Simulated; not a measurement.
`CO[SiH2]OC` and `CO[SiH2][NH][GeH3]` differ in one atom or group.

PBE0-D4/def2-TZVP geometries, multiplicity 1. Each molecule was computed in one conformer, which needn't be the lowest.

Scalar relativity is left out up to krypton.

| property | `CO[SiH2]OC` |
| --- | --- |
| size of the dipole moment (ωB97M-V/def2-TZVPP) / D | 1.11 |
| size of the dipole moment (B3LYP/def2-TZVPP) / D | 1.08 |
| LUMO energy (ωB97M-V/def2-TZVPP) / eV | 2.48 |
| LUMO energy (B3LYP/def2-TZVPP) / eV | 0.65 |
| HOMO energy (PBE0/def2-TZVPP) / eV | -8.25 |
| HOMO energy (PBE/def2-TZVPP) / eV | -6.68 |

(1) Give the same properties after the change, and the shifts. (Estimate.)

Answers

(1) The program gave:
```json
{"property": "size of the dipole moment (ωB97M-V/def2-TZVPP) / D", "`CO[SiH2][NH][GeH3]`": "0.24", "shift": "-0.87"}
{"property": "size of the dipole moment (B3LYP/def2-TZVPP) / D", "`CO[SiH2][NH][GeH3]`": "0.23", "shift": "-0.85"}
{"property": "LUMO energy (ωB97M-V/def2-TZVPP) / eV", "`CO[SiH2][NH][GeH3]`": "1.92", "shift": "-0.56"}
{"property": "LUMO energy (B3LYP/def2-TZVPP) / eV", "`CO[SiH2][NH][GeH3]`": "0.04", "shift": "-0.61"}
{"property": "HOMO energy (PBE0/def2-TZVPP) / eV", "`CO[SiH2][NH][GeH3]`": "-7.57", "shift": "0.68"}
{"property": "HOMO energy (PBE/def2-TZVPP) / eV", "`CO[SiH2][NH][GeH3]`": "-6.21", "shift": "0.47"}
```

With PBE0 the HOMO rises by 0.68 eV and the LUMO falls by 0.65 eV, so the gap narrows by about 1.33 eV. PBE moves the HOMO by 0.47 eV and ωB97M-V by 0.77 eV. Dipoles are sizes alone; their direction can turn.

B3LYP here is the variant with VWN-RPA as its local correlation; programs differ in this.

Positive LUMOs are unbound, so they and the gaps depend on the basis.

Wall times of runs on species here (13 to 14 atoms): B97M-V/def2-TZVPP single point, 8.5 s on 4 threads; PBE0-D4/def2-TZVPP single point (2 runs), 3.3 to 15 s each on 2 to 4 threads, plus one NVIDIA H100 GPU for one of the runs; PBE0-D4/def2-TZVP relaxation (2 runs), 53 s to 2.6 min each on 2 to 4 threads, plus one NVIDIA H100 GPU for one of the runs; PBE0-D4/def2-TZVP vibrational analysis, 3.4 min on 4 threads. They ran on AMD EPYC 7R13 or Intel Xeon Platinum 8259CL. The hosts and some GPUs were shared, so the times are rough. The program was a development build.
